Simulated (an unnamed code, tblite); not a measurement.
Series W(NH)2X2: vertical triplet (eV) at several levels, gas phase, relaxed structures; the unnamed code, xTB through tblite. Core potentials for W in the def2 sets, no spin–orbit coupling. xTB has no spin-polarisation term. Names give formal oxidation states. The structures are stationary points that may keep the symmetry of their start. Remarks come from the PBE and PBE0 runs and from stability tests at other levels; not every state was tested.

```
                        species    state            geometry  GFN1-xTB  GFN2-xTB  PBE-D4/def2-TZVP  r2SCAN-D4/def2-TZVP  PBE0-D4/def2-TZVP                        remarks
           W(NH)2Br2 (WBr2N2H2)  singlet     PBE-D4/def2-SVP      3.56      2.83              3.41                 3.41               3.42  restricted SCF unstable in HF
           W(NH)2Cl2 (WN2Cl2H2)  singlet     PBE-D4/def2-SVP      3.93      2.88              3.66                 3.62               3.60                              –
             W(NH)2F2 (WN2F2H2)  singlet     PBE-D4/def2-SVP      4.39      3.41              4.21                 4.12               4.03                              –
          W(NH)2(OH)2 (WN2O2H4)  singlet     PBE-D4/def2-SVP      4.60      3.67              4.48                 4.45               4.39                              –
           W(NH)2(NH2)2 (WN4H6)  singlet     PBE-D4/def2-SVP      4.08      3.51              4.07                 4.10               4.13                              –
       W(NH)2(OMe)2 (C2H8N2O2W)  singlet     PBE-D4/def2-SVP      4.32      3.50              3.97                 3.95               3.91                              –
 W(NH)2(CH2SiH3)2 (C2H12N2Si2W)  singlet  r2SCAN-D4/def2-SVP      3.63      2.97              3.62                 3.67               3.77                              –
W(NH)2(OSiMe3)2 (C6H20N2O2Si2W)  singlet     PBE-D4/def2-SVP      4.34      3.63              4.28                 4.25               4.19                              –
```

Over the 8 species that have every level, the mean is 4.11 at GFN1-xTB, 3.30 at GFN2-xTB, 3.96 at PBE-D4/def2-TZVP, 3.95 at r2SCAN-D4/def2-TZVP, 3.93 at PBE0-D4/def2-TZVP.

Run times: r2SCAN-D4/def2-SVP relaxation in the unnamed code (19 atoms), 45 s on 4 threads. The hosts were shared with other jobs. The unnamed code was a development build.
